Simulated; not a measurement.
The gradient vanishes at this geometry of BHN (point group C∞v).

```xyz
3

B      1.1402    -0.0485     0.0251
N     -0.0808     0.0032    -0.0018
H     -1.0595     0.0452    -0.0233
```
Charge 0, spin multiplicity 2.

### Question
A frequency calculation with Hartree-Fock/def2-TZVP, unrestricted as run follows. What does it show?

### Answer
Minimum. Modes (cm⁻¹): 556, 556, 1993, 4066. At this point <S²> = 0.83.
